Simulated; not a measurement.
**Abstraction of Cl: C4H9ClO + CHBrF → C4H9O + CHBrClF**

Species: C4H9ClO `CCOCCCl`, singlet; CHBrF `F[CH]Br`, doublet; C4H9O `[CH2]COCC`, doublet; CHBrClF (bromochlorofluoromethane) `FC(Cl)Br`, singlet. A radical takes Cl: the energy is the difference in strength between two C–Cl bonds in different surroundings.

Shapes, held fixed at every level: PBE0-D4/def2-TZVP. Flexible molecules stand in one conformer, not always the lowest. Programs: an electronic-structure code. Electronic energies: no zero-point or thermal term.

Question: Estimate ΔE of this reaction.

Answer: The highest level, CCSD(T)/def2-TZVPP, gives ΔE = +29.7 kJ/mol; the levels span +23.8 to +31.6. The column of differences is taken from that level and isn't an error. No measured value is set beside it here. Open shells run unrestricted unless RO is named. Relativity is left out for Br unless named. Correlated rows may include outer-core shells of Br, which these sets cover unevenly.

```csv
level,kind,ΔE (kJ/mol),less CCSD(T)/def2-TZVPP
PBE-D4/def2-TZVPP,GGA,+26.7,-3.0
r2SCAN-D4/def2-TZVPP,meta-GGA,+23.8,-5.9
B3LYP-D4/def2-TZVPP,global hybrid,+28.1,-1.6
PBE0-D4/def2-TZVPP,global hybrid,+28.5,-1.2
wB97M-V/def2-TZVPP,range-separated hybrid,+26.2,-3.5
wB97X-V/def2-TZVPP,range-separated hybrid,+31.6,+1.9
MP2/def2-TZVPP,perturbation theory,+27.2,-2.5
CCSD(T)/def2-TZVPP,coupled cluster or CI,+29.7,0.0
```

Cost: 31 timed runs behind this (inputs of 4 to 15 atoms) needed 1.6 s to 2.4 min of wall time each (median 6 s), on 2 threads of AMD EPYC 7R13 (where recorded), plus one NVIDIA H100 GPU for 15 of the runs. Some hosts and some GPUs were shared with other jobs. The program was a development build.
